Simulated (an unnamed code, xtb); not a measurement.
One start relaxed at several levels (xtb for GFN2-xTB, else the unnamed code in def2-TZVP with def2 ECPs; the unnamed code runs restricted): ZrI4, start shape: square planar.

```xyz
5

Zr     0.0000     0.0000     0.0000
I     -0.1706     2.3778    -2.1825
I     -3.0692     0.5568     0.8465
I      0.1706    -2.3778     2.1825
I      3.0692    -0.5568    -0.8465
```
Charge 0, spin multiplicity 1.

The start has about D4h symmetry, which a relaxation tends to keep; saddle points are then followed down their imaginary modes, and whether a run stops on one can hang on numerical noise. Bonds are judged by distance (1.2 times the sum of covalent radii, 1.32 for bridging hydrogen, 1.5 where pieces are held stiffly; atoms across a flat four-ring of two O, N, S or halogen bridges, and doubly bridged s-block atoms, are not joined).

```
level             first stationary point  lowering from it (kcal/mol)          final structure  point group  I–Zr bonds (Å)  lowest mode (cm⁻¹)  rough cost (core-s, shared machine)
----------  ----------------------------  ---------------------------  -----------------------  -----------  --------------  ------------------  -----------------------------------
GFN2-xTB    first-order saddle, 24i cm⁻¹                         16.9  same bonds, tetrahedral           Td           2.792                  31                                    -
PBE-D3(BJ)  first-order saddle, 48i cm⁻¹                         45.0  same bonds, tetrahedral           Td           2.690                  42                                  500
```
